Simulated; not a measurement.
`OC(F)([SiH3])[SeH]`, relaxed with RKS PBE-D4/def2-SVP in the Gaussian-basis code of the program from a rough embedded geometry. The force threshold is 0.03 eV/Å; the program also tests the step.

Charge 0, multiplicity 1.

Start:

```xyz
10

O    -1.579   -0.817    0.226
C    -0.269   -0.658   -0.057
F    -0.027   -1.164   -1.298
Si    0.223    1.167   -0.022
Se    0.841   -1.581    1.257
H    -2.141   -0.556   -0.504
H     1.594    1.357   -0.351
H    -0.077    1.688    1.337
H    -0.682    1.848   -1.024
H     2.116   -1.285    0.436
```

```tsv
step	energy (eV)	largest force (eV/Å)	largest move (Å)
1	-79073.8441	1.615	0.000
2	-79074.0978	0.730	0.122
3	-79074.1378	0.254	0.109
4	-79074.1457	0.141	0.035
5 (rejected)	-79074.1450	0.428	0.092
6	-79074.1503	0.089	0.045
7	-79074.1512	0.061	0.039
8	-79074.1519	0.109	0.036
9	-79074.1519	0.048	0.015
10	-79074.1523	0.011	0.012
```

End:

```xyz
10

O    -1.556   -0.984    0.219
C    -0.247   -0.672   -0.103
F     0.066   -1.137   -1.386
Si    0.176    1.211   -0.046
Se    0.826   -1.677    1.253
H    -2.141   -0.420   -0.325
H     1.618    1.423   -0.401
H    -0.134    1.755    1.317
H    -0.705    1.897   -1.063
H     2.096   -1.396    0.536
```

It took 16 s on 4 threads of a server CPU on a shared host, with 0.19 GiB of host memory at the peak.

Hardware for the timed runs behind this: 4 threads of virtual AMD Turin. The machines were shared with other jobs. The program was a development build.
